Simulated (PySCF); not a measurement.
## Telling settings apart by their effects on PBE0/cc-pVDZ results

Settings: PySCF, density fitting, no solvent, no relativity; the PBE0-D3(BJ)/def2-SVP geometry of a molecule is the same in every run. Shieldings use GIAOs. All basis functions are spherical. Starting from PBE0/cc-pVDZ, one thing was changed at a time: the basis to cc-pVTZ, the basis to def2-SVP, the basis to 6-31G*.

Changes against PBE0/cc-pVDZ in 5 molecules:

```json
{"molecule": "CN[SiH2]F", "changed to": "cc-pVTZ", "HOMO energy (eV)": "-0.18", "mean 13C shielding (ppm)": "-9.3", "mean 1H shielding (ppm)": "-0.15"}
{"molecule": "CN[SiH2]F", "changed to": "def2-SVP", "HOMO energy (eV)": "-0.08", "mean 13C shielding (ppm)": "-1.7", "mean 1H shielding (ppm)": "+0.12"}
{"molecule": "CN[SiH2]F", "changed to": "6-31G*", "HOMO energy (eV)": "+0.05", "mean 13C shielding (ppm)": "-2.6", "mean 1H shielding (ppm)": "+0.55"}
{"molecule": "CB(C)CS", "changed to": "cc-pVTZ", "HOMO energy (eV)": "-0.16", "mean 13C shielding (ppm)": "-9.3", "mean 1H shielding (ppm)": "-0.09"}
{"molecule": "CB(C)CS", "changed to": "def2-SVP", "HOMO energy (eV)": "+0.04", "mean 13C shielding (ppm)": "-1.9", "mean 1H shielding (ppm)": "+0.11"}
{"molecule": "CB(C)CS", "changed to": "6-31G*", "HOMO energy (eV)": "-0.03", "mean 13C shielding (ppm)": "-1.6", "mean 1H shielding (ppm)": "+0.64"}
{"molecule": "C[O+](C)[BH2-]P", "changed to": "cc-pVTZ", "HOMO energy (eV)": "-0.14", "mean 13C shielding (ppm)": "-11.4", "mean 1H shielding (ppm)": "-0.12"}
{"molecule": "C[O+](C)[BH2-]P", "changed to": "def2-SVP", "HOMO energy (eV)": "-0.01", "mean 13C shielding (ppm)": "-1.9", "mean 1H shielding (ppm)": "+0.11"}
{"molecule": "C[O+](C)[BH2-]P", "changed to": "6-31G*", "HOMO energy (eV)": "+0.03", "mean 13C shielding (ppm)": "-1.0", "mean 1H shielding (ppm)": "+0.57"}
{"molecule": "CS[SiH2]B(O)O", "changed to": "cc-pVTZ", "HOMO energy (eV)": "-0.14", "mean 13C shielding (ppm)": "-9.2", "mean 1H shielding (ppm)": "-0.24"}
{"molecule": "CS[SiH2]B(O)O", "changed to": "def2-SVP", "HOMO energy (eV)": "-0.02", "mean 13C shielding (ppm)": "-1.3", "mean 1H shielding (ppm)": "0.00"}
{"molecule": "CS[SiH2]B(O)O", "changed to": "6-31G*", "HOMO energy (eV)": "0.00", "mean 13C shielding (ppm)": "-1.1", "mean 1H shielding (ppm)": "+0.55"}
{"molecule": "COCOC(F)F", "changed to": "cc-pVTZ", "HOMO energy (eV)": "-0.19", "mean 13C shielding (ppm)": "-13.5", "mean 1H shielding (ppm)": "-0.17"}
{"molecule": "COCOC(F)F", "changed to": "def2-SVP", "HOMO energy (eV)": "-0.14", "mean 13C shielding (ppm)": "-2.7", "mean 1H shielding (ppm)": "+0.15"}
{"molecule": "COCOC(F)F", "changed to": "6-31G*", "HOMO energy (eV)": "+0.04", "mean 13C shielding (ppm)": "-1.9", "mean 1H shielding (ppm)": "+0.49"}
```

For `CCO[BH2-][PH3+]` the PBE0/cc-pVDZ run gave HOMO energy -6.28 eV, mean 13C shielding 154.3 ppm, mean 1H shielding 28.43 ppm. The changed runs lost their labels:

| run | HOMO energy (eV) | mean 13C shielding (ppm) | mean 1H shielding (ppm) |
| --- | --- | --- | --- |
| A | -6.18 | 153.4 | 29.02 |
| B | -6.48 | 144.3 | 28.37 |
| C | -6.34 | 153.0 | 28.54 |

**Question.** Which run belongs to which change?

**Answer.** A: 6-31G*; B: cc-pVTZ; C: def2-SVP.

```json
{"run": "A", "change of HOMO energy (eV), here / mean of the others": "+0.10 / +0.02", "change of mean 13C shielding (ppm), here / mean of the others": "-0.9 / -1.6", "change of mean 1H shielding (ppm), here / mean of the others": "+0.59 / +0.56", "next best match": "def2-SVP"}
{"run": "B", "change of HOMO energy (eV), here / mean of the others": "-0.20 / -0.16", "change of mean 13C shielding (ppm), here / mean of the others": "-10.0 / -10.5", "change of mean 1H shielding (ppm), here / mean of the others": "-0.06 / -0.15", "next best match": "def2-SVP"}
{"run": "C", "change of HOMO energy (eV), here / mean of the others": "-0.06 / -0.04", "change of mean 13C shielding (ppm), here / mean of the others": "-1.3 / -1.9", "change of mean 1H shielding (ppm), here / mean of the others": "+0.11 / +0.10", "next best match": "6-31G*"}
```

Each run is given to the change whose mean effect on the other molecules lies nearest, every quantity measured in units of its scatter between molecules.

**Question.** Would one quantity have been enough? Give each run to the change with the nearest mean effect on that quantity alone.

**Answer.** HOMO energy: 3 of 3 runs rightly; mean 1H shielding: 3 of 3 runs rightly; mean 13C shielding: 2 of 3 runs rightly.

Only sets that this rule tells apart clearly are shown.

Wall time of the runs with 10 to 15 atoms in the input: PBE0/6-31G* NMR shielding (6 runs), 4.6 to 9.6 s each; PBE0/def2-SVP NMR shielding (6 runs), 5.1 to 11 s each; PBE0/cc-pVDZ NMR shielding (6 runs), 5.6 to 12 s each; PBE0/cc-pVTZ NMR shielding (6 runs), 18 to 46 s each. They ran on one thread of Arm Neoverse V1 or Arm Neoverse V2 (where recorded). Each time covers all that its run computed. Some hosts were shared with other jobs, which can slow a run.
